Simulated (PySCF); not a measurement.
**A survey of $^{29}$Si NMR shifts**

Theoretical values (PySCF 2.14): GFN2-xTB structure, GIAO PBE0/pcSseg-1 shieldings. Non-relativistic Hamiltonian, one computed conformer, fast rotation and ring inversion assumed for equivalent nuclei, gas phase.

Shieldings were converted by a linear fit to measured shifts: $^{29}$Si: δ = 279.94 − 0.822σ (rms 8.9 ppm, 72 shifts, 25.8 ppm with the 6 outliers that the fit left out vs TMS, solution or neat liquid). A few per cent of atoms miss by over 2 rms, more outside the fitted compound classes.

Give the $^{29}$Si shifts of `C#C[Si@](N)(C=C)[SiH2]O`, `C[SiH2][C@@H]([SiH3])C(F)(F)F`, `C=NC[Si@@H](Cl)CC#N`, `C=N[SiH2][Si@H](OC)N(C)C`, `C#C[Si@@]1(C)[SiH2][SiH2][Si@@H]1O`, `C[Si@@H](P)C#CCN`, `C=C(C=O)[SiH]1[SiH2][SiH2][SiH2]1`.

## Answers


```json
{"compound": "[CH:1]#[C:2][Si@:3]([NH2:4])([CH:5]=[CH2:6])[SiH2:7][OH:8]", "environment": "Si7: silicon bonded to O, Si, 2 H", "δ (ppm)": "-30.9"}
{"compound": "[CH:1]#[C:2][Si@:3]([NH2:4])([CH:5]=[CH2:6])[SiH2:7][OH:8]", "environment": "Si3: silicon bonded to 2 C, N, Si", "δ (ppm)": "-45.6"}
{"compound": "[CH3:1][SiH2:2][C@@H:3]([SiH3:4])[C:5]([F:6])([F:7])[F:8]", "environment": "Si2: silicon bonded to 2 C, 2 H", "δ (ppm)": "-40.8"}
{"compound": "[CH3:1][SiH2:2][C@@H:3]([SiH3:4])[C:5]([F:6])([F:7])[F:8]", "environment": "Si4: silicon bonded to C, 3 H", "δ (ppm)": "-67.2"}
{"compound": "C=NC[Si@@H](Cl)CC#N", "environment": "silicon bonded to 2 C, Cl, H", "δ (ppm)": "-5.1"}
{"compound": "[CH2:1]=[N:2][SiH2:3][Si@H:4]([O:5][CH3:6])[N:7]([CH3:8])[CH3:9]", "environment": "Si4: silicon bonded to N, O, Si, H", "δ (ppm)": "-23.7"}
{"compound": "[CH2:1]=[N:2][SiH2:3][Si@H:4]([O:5][CH3:6])[N:7]([CH3:8])[CH3:9]", "environment": "Si3: silicon bonded to N, Si, 2 H", "δ (ppm)": "-56.9"}
{"compound": "[CH:1]#[C:2][Si@@:3]1([CH3:4])[SiH2:5][SiH2:6][Si@@H:7]1[OH:8]", "environment": "Si7: silicon bonded to O, 2 Si, H, in a 4-membered ring", "δ (ppm)": "15.0"}
{"compound": "[CH:1]#[C:2][Si@@:3]1([CH3:4])[SiH2:5][SiH2:6][Si@@H:7]1[OH:8]", "environment": "Si3: silicon bonded to 2 C, 2 Si, in a 4-membered ring", "δ (ppm)": "-34.7"}
{"compound": "[CH:1]#[C:2][Si@@:3]1([CH3:4])[SiH2:5][SiH2:6][Si@@H:7]1[OH:8]", "environment": "Si6: silicon bonded to 2 Si, 2 H, in a 4-membered ring", "δ (ppm)": "-86.5"}
{"compound": "[CH:1]#[C:2][Si@@:3]1([CH3:4])[SiH2:5][SiH2:6][Si@@H:7]1[OH:8]", "environment": "Si5: silicon bonded to 2 Si, 2 H, in a 4-membered ring", "δ (ppm)": "-87.5"}
{"compound": "C[Si@@H](P)C#CCN", "environment": "silicon bonded to 2 C, P, H", "δ (ppm)": "-44.6"}
{"compound": "[CH2:1]=[C:2]([CH:3]=[O:4])[SiH:5]1[SiH2:6][SiH2:7][SiH2:8]1", "environment": "Si5: silicon bonded to C, 2 Si, H, in a 4-membered ring", "δ (ppm)": "-48.7"}
{"compound": "[CH2:1]=[C:2]([CH:3]=[O:4])[SiH:5]1[SiH2:6][SiH2:7][SiH2:8]1", "environment": "Si6/8: silicon bonded to 2 Si, 2 H, in a 4-membered ring (×2)", "δ (ppm)": "-72.4"}
{"compound": "[CH2:1]=[C:2]([CH:3]=[O:4])[SiH:5]1[SiH2:6][SiH2:7][SiH2:8]1", "environment": "Si7: silicon bonded to 2 Si, 2 H, in a 4-membered ring", "δ (ppm)": "-78.3"}
```

Timing: 7 timed runs behind this (PBE0/pcSseg-1 NMR shielding; inputs of 15 to 23 atoms) needed 40 s to 2.4 min of wall time each (median 52 s), on one thread of various Arm Neoverse and Intel Xeon processors. The hosts were shared with other jobs, which can slow a run.
